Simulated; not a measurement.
Reactions of CH$_{6}$ClFSi$_{2}$ (`C[SiH](F)[SiH2]Cl`).

Computed with an electronic-structure code on PBE0-D4/def2-TZVP structures; ΔE is electronic, products minus reactants. CBS: MP2 limit from def2 TZ/QZ plus the TZ coupled-cluster correction, frozen cores. This one scheme is used for every species. Double bonds are as drawn, so ΔE can hold a change between cis and trans. DFT in def2-TZVPP. For Se outer-core shells are correlated without core-valence functions, which leaves a few kJ/mol of doubt a bond. Scalar relativity is left out up to krypton. Each species was taken in one conformer, which may not be the lowest.

| reaction | CCSD(T)/CBS(def2) (kcal/mol) |
| --- | --- |
| `C[SiH](F)[SiH2]Cl` + `O[SiH2]/C=C/[SiH3]` → `[SiH3]/C=C\[SiH2]Cl` + `C[SiH](F)[SiH2]O` | 4.2 |
| `C[SiH](F)[SiH2]Cl` + `C[SiH](S)[SeH]` → `C[SiH](F)[SeH]` + `C[SiH](S)[SiH2]Cl` | -3.5 |
| `C[SiH](F)[SiH2]Cl` + `C=CN[SiH3]` → `C=CN([SiH3])[SiH2]Cl` + `C[SiH2]F` | ? |
| `C[SiH](F)[SiH2]Cl` + `O[SiH2]O` → `O[SiH2]O[SiH2]Cl` + `C[SiH2]F` | -31.5 |
| `C[SiH](F)[SiH2]Cl` + `FC1CO1` → `C[SiH](F)[SiH3]` + `F[C@H]1O[C@@H]1Cl` | 35.7 |
| `C[SiH](F)[SiH2]Cl` + `C[SiH2][AlH][OH]` → `C[SiH2][Al]([CH3])[OH]` + `F[SiH2][SiH2]Cl` | ? |
| `C[SiH](F)[SiH2]Cl` + `CBBO` → `CBBOC` + `F[SiH2][SiH2]Cl` | 24.3 |
| `C[SiH](F)[SiH2]Cl` + `B[Se]CF` → `B[Se][SiH2]Cl` + `C[SiH](F)CF` | -22.6 |
| `C[SiH](F)[SiH2]Cl` + `O=C=N[SiH3]` → `C[SiH](F)N=C=O` + `[SiH3][SiH2]Cl` | -7.8 |
| `C[SiH](F)[SiH2]Cl` + fluoromethane → `C[SiH](F)CF` + `[SiH3]Cl` | ? |

Question: Fill in the missing values. (Estimate.)

Answer: Computed: `C[SiH](F)[SiH2]Cl` + `C=CN[SiH3]` → `C=CN([SiH3])[SiH2]Cl` + `C[SiH2]F`: -16.1 kcal/mol; `C[SiH](F)[SiH2]Cl` + `C[SiH2][AlH][OH]` → `C[SiH2][Al]([CH3])[OH]` + `F[SiH2][SiH2]Cl`: +1.7 kcal/mol; `C[SiH](F)[SiH2]Cl` + fluoromethane → `C[SiH](F)CF` + `[SiH3]Cl`: +1.6 kcal/mol.

Largest T1 diagnostic: 0.016, for `O=C=N[SiH3]`.

Wall times of runs on species here (5 to 14 atoms): PBE0-D4/def2-TZVPP single point (28 runs), 0.55 to 9.1 s each on 2 to 4 threads, plus one NVIDIA H100 GPU for one of the runs; PBE0-D4/def2-TZVP vibrational analysis (21 runs), 7.5 s to 11 min each on 2 to 4 threads, plus one NVIDIA H100 GPU for one of the runs. They ran on various AMD EPYC, Arm Neoverse and Intel Xeon processors (where recorded). Some hosts and some GPUs were shared, and the program was a development build.
